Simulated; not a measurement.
# A barrier at the coupled-cluster level

Start structure (CH₅InOS, singlet), relaxed at PBE0-D4/def2-TZVP:

In1  (-0.216, -0.240, -0.321)
O2  (0.523, 0.400, -2.057)
S3  (-1.831, -1.912, -0.811)
H4  (-1.619, -1.783, -2.132)
C5  (0.405, 0.513, 1.579)
H6  (1.189, 1.084, -1.968)
H7  (-0.145, 0.018, 2.378)
H8  (0.221, 1.587, 1.621)
H9  (1.473, 0.333, 1.710)
(Å)

The step: CH₅InOS ([CH3][In]([OH])[SH]) → CH₃InS ([CH3][In][S]) + H₂O (still joined by a long In–O bond); bonds formed: O2–H4; bonds broken: S3–H4; bonds weakened to dative contacts: In1–O2. Computed with an electronic-structure code (basis: def2-TZVPP and def2-QZVPP); correlated methods freeze the cores. Filled d shells of the heavier atoms are correlated. Core potentials replace the inner electrons of the atoms past krypton. The def2 sets are not built for correlating such inner shells, so the correlated values are less sure here. Extrapolation: Hartree–Fock as exp(−7.88 √X), correlation as X^−2.97. Energies below are by CCSD(T) at an estimated basis limit (MP2 extrapolated from triple and quadruple zeta, plus CCSD(T) − MP2 in triple zeta).

(1) What are the electronic barrier and the energy of the step, from the start structure to the end structure? (Judge from chemistry; the value comes from the calculation.)

T1 diagnostic: at most 0.016.

Answers

(1) The calculation gives: Barrier 0.944 eV; step energy 0.362 eV (uphill); reverse barrier, their difference, 0.583 eV. Barrier and step energy count from the start structure, the reverse barrier from the end structure.

The saddle point: One imaginary mode of 1161i cm⁻¹.
| pair | start (Å) | saddle (Å) | end (Å) |
| --- | --- | --- | --- |
| O2–H4 | 3.06 | 1.33 | 0.98 |
| In1–O2 | 1.99 | 2.15 | 2.52 |
| S3–H4 | 1.34 | 1.60 | 2.50 |

Zero-point energy (harmonic, PBE0-D4): ZPE is 1.572 eV at the start and 1.520 eV at the saddle, so the barrier goes from 0.944 to 0.893 eV.

Labels in which every atom is bracketed show which atoms are joined, not bond orders.

For scale, one of the runs: CCSD(T)/def2-TZVPP, 224 basis functions, launched by `dft run in.yaml --threads 4 --pin off --events-out ev --progress --plain --max-ram 9574MiB`. Hardware: 4 CPU threads of an Arm Neoverse V1, shared host. Wall time 2.5 min; peak host memory 3.9 GiB.
